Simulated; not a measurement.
Minus the highest occupied eigenvalue as an estimate of the ionisation energy, Kr20+ to Kr35+. The LB94 potential has the -1/r tail that LDA and GGA lack but no energy functional. All-electron calculation, scalar-relativistic Kohn-Sham, LB94 model potential, spin-polarised, spherical densities, finite nucleus; open shells are filled with parallel spins first; Fermi nuclear charge, rms radius 4.1884 fm. Program: a radial shooting solver on a logarithmic mesh with Libxc functionals.

species	configuration	HOMO	-e(HOMO) (eV)	<r> (bohr)	IE, NIST (eV)	kind
Kr20+	[Ne] 3s2 3p4	3p down	882.57	0.454	883	semi-emp.
Kr21+	[Ne] 3s2 3p3	3p up	939.84	0.449	945	semi-emp.
Kr22+	[Ne] 3s2 3p2	3p up	990.75	0.444	999	semi-emp.
Kr23+	[Ne] 3s2 3p1	3p up	1042.3	0.438	1042	semi-emp.
Kr24+	[Ne] 3s2	3s	1157.8	0.445	1155	semi-emp.
Kr25+	[Ne] 3s1	3s up	1211.8	0.441	1205.2	semi-emp.
Kr26+	[Ne]	2p	2923.3	0.156	2929	semi-emp.
Kr27+	[He] 2s2 2p5	2p down	3066.0	0.154	3072	semi-emp.
Kr28+	[He] 2s2 2p4	2p down	3209.0	0.152	3228	semi-emp.
Kr29+	[He] 2s2 2p3	2p up	3390.8	0.150	3380	semi-emp.
Kr30+	[He] 2s2 2p2	2p up	3542.4	0.148	3584	semi-emp.
Kr31+	[He] 2s2 2p1	2p up	3694.2	0.147	3752	semi-emp.
Kr32+	[He] 2s2	2s	3962.3	0.170	3971	semi-emp.
Kr33+	[He] 2s1	2s up	4105.8	0.169	4109.1	theory
Kr34+	[He]	1s	17243.3	0.0412	17296.4	theory
Kr35+	1s1	1s up	17863.4	0.0407	17936.2	theory

Reference values: NIST Atomic Spectra Database (exp. = measured, semi-emp. = semi-empirical, theory = theoretical value adopted there). Open shells are spherical and high-spin; term and fine-structure splittings are not resolved.

Run times: 16 timed runs behind this took 0.01 to 0.08 s of wall time each (median 0.06 s), on one thread (processor not recorded).
